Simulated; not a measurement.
Results of a calculation; reference values are marked as such.
Kinetic energies: the exact non-interacting value of the Kohn-Sham orbitals and orbital-free approximations, as 100 (|E| - |E exact|)/|E exact|, negative where the magnitude is too small. Species: Ac3+ [Rn]; Li [He] 2s1; Sb3+ [Kr] 4d10 5s2. Code: a radial shooting solver on a logarithmic mesh with Libxc functionals. Model: non-relativistic Kohn-Sham, exchange-only PBE, spin-polarised, spherical densities, point nucleus. Every spin shell is full or empty, so the densities are truly spherical. Functionals are evaluated on that one density, not self-consistently.

functional,Ac3+,Li,Sb3+
exact (hartree),23719.5,7.41138,6310.98
Thomas-Fermi,-4.45,-10.35,-5.26
von Weizsacker,-65.85,-2.73,-58.69
TF + vW,+29.71,+86.92,+36.05
TF + vW/9,-0.65,+0.46,-0.67
TF + vW/5,+2.39,+9.10,+3.00
LC94,+0.04,+0.25,+0.07
APBEK,+0.06,+0.20,+0.12
revAPBEK,+0.19,+1.06,+0.30
Perdew 92,-0.64,+0.48,-0.66
Thakkar,-0.79,+0.52,-0.57
Pearson,-0.79,-4.17,-0.91
LKT,+15.30,+57.48,+19.06
PG1,+11.92,+49.95,+14.97
DePristo-Kress,-0.19,-0.37,-0.09
Ernzerhof,-0.45,+3.24,-0.40

Cost: 3 timed runs behind this took 0.12 to 0.42 s of wall time each, on one thread (processor not recorded).
